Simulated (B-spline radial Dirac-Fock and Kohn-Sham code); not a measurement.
## Atomic seaborgium: differential elastic cross section for electrons at 2.88 keV

Level of theory: relativistic (Dirac) partial waves in the static field of the Dirac-Fock atom with Furness-McCarthy exchange, without polarisation or absorption potentials; a radial finite-basis atomic code.

```csv
θ (°),dσ/dΩ (a₀²/sr),Sherman function
5,61.5,-0.001
10,10.1,-0.002
15,3.07,0.002
20,1.44,0.017
25,0.821,0.029
30,0.512,0.019
35,0.335,-0.019
40,0.231,-0.076
45,0.172,-0.115
50,0.140,-0.097
55,0.121,-0.021
60,0.107,0.083
65,0.0920,0.182
70,0.0747,0.257
75,0.0557,0.286
80,0.0381,0.225
85,0.0259,-0.019
90,0.0223,-0.388
95,0.0287,-0.483
100,0.0433,-0.347
105,0.0616,-0.198
110,0.0771,-0.084
115,0.0837,0.005
120,0.0776,0.085
125,0.0592,0.175
130,0.0338,0.312
135,0.0110,0.639
140,0.00228,0.158
145,0.0182,-0.443
150,0.0647,-0.253
155,0.141,-0.162
160,0.239,-0.109
165,0.344,-0.072
170,0.437,-0.044
175,0.502,-0.021
```

The total elastic cross section is 7.42 a₀², the first transport cross section 1.09 a₀² and the second, weighted with (3/2) sin²θ, 1.13 a₀². The mean deflection is ⟨1 − cos θ⟩ = 0.147, and 6.2 % of the collisions scatter beyond 90°.

On this grid of angles the cross section has minima near 90°, 140°.

Phase shifts modulo π (rad) for κ = −1 to −5: 1.566, -0.762, 0.486, -1.241, 0.481.

Values without a named source are computed, but for edge energies of neutral atoms, which are taken from tables.
